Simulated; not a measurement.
Results of a calculation; reference values are marked as such.
Species: neutral darmstadtium. Configuration: [Rn] 5f14 6d8.5 7s1 6f0.5 (fractional occupations, a model configuration). Level of theory: scalar-relativistic Kohn-Sham, LDA (Slater exchange, Perdew-Wang correlation), spin-polarised, spherical densities, finite nucleus; open shells are filled with parallel spins first (spin-orbit coupling, left out, can overturn this in heavy ions); Fermi nuclear charge, rms radius 6.05 fm (estimated from 0.836 A^(1/3) + 0.57 fm) (a radial shooting solver on a logarithmic mesh with Libxc functionals).

Normalised radial functions P(r) = r R(r), r in bohr:

| r | 7s down | 6f up |
|---|---|---|
| 0.001197 | 0.0509 | 0.0000 |
| 0.001743 | 0.0583 | 0.0000 |
| 0.002559 | 0.0635 | 0.0000 |
| 0.003757 | 0.0633 | 0.0000 |
| 0.005515 | 0.0531 | 0.0000 |
| 0.008097 | 0.0279 | 0.0000 |
| 0.01179 | -0.0131 | 0.0000 |
| 0.01731 | -0.0626 | 0.0000 |
| 0.02542 | -0.0910 | 0.0000 |
| 0.03732 | -0.0551 | 0.0000 |
| 0.05479 | 0.0530 | 0.0000 |
| 0.0798 | 0.1265 | 0.0001 |
| 0.1172 | 0.0145 | 0.0001 |
| 0.172 | -0.1658 | 0.0001 |
| 0.2525 | -0.0240 | 0.0001 |
| 0.3708 | 0.2358 | -0.0001 |
| 0.54 | -0.0252 | -0.0002 |
| 0.7928 | -0.3575 | -0.0001 |
| 1.164 | 0.0169 | 0.0001 |
| 1.709 | 0.5996 | 0.0004 |
| 2.509 | 0.6936 | 0.0011 |
| 3.683 | 0.3965 | 0.0026 |
| 5.364 | 0.1202 | 0.0064 |
| 7.876 | 0.0154 | 0.0180 |
| 11.56 | 0.0007 | 0.0549 |
| 16.98 | 0.0000 | 0.1484 |
| 24.92 | 0.0000 | 0.2473 |
| 36.3 | 0.0000 | 0.1370 |
| 53.29 | 0.0000 | 0.0150 |
| 78.24 | 0.0000 | 0.0003 |

7s down (empty): eigenvalue -11.161 eV, 6 radial nodes at r = 0.0106, 0.0462, 0.120, 0.260, 0.529, 1.15 bohr, <r> = 2.58 bohr, 90 % of the charge inside 3.78 bohr. 6f up: eigenvalue -0.297 eV, 2 radial nodes at r = 0.305, 1.03 bohr, <r> = 26.7 bohr, 90 % of the charge inside 35.4 bohr.

Run time: the calculation behind this needed 0.45 s of wall time on one thread of Arm Neoverse V2. The host was shared, so the time is rough.
